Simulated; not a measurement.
`[CH3][Ga]([F])[SH]`, charge 0, multiplicity 1.

Give a relaxed structure at PBE0-D4/def2-TZVP. (An estimate is asked.)

Computed: 
```xyz
8

C    -1.222   -0.016   -0.029
Ga    0.638    0.099    0.534
F     0.976    0.398    2.235
S     2.500   -0.085   -0.605
H    -1.717   -0.815    0.525
H    -1.306   -0.212   -1.097
H    -1.727    0.923    0.206
H     1.858   -0.292   -1.767
```
Point group Cs.

Wall time of a run on this molecule: PBE0-D4/def2-TZVP vibrational analysis, 93 s. It ran on 4 threads (processor not recorded). Development build of the program.
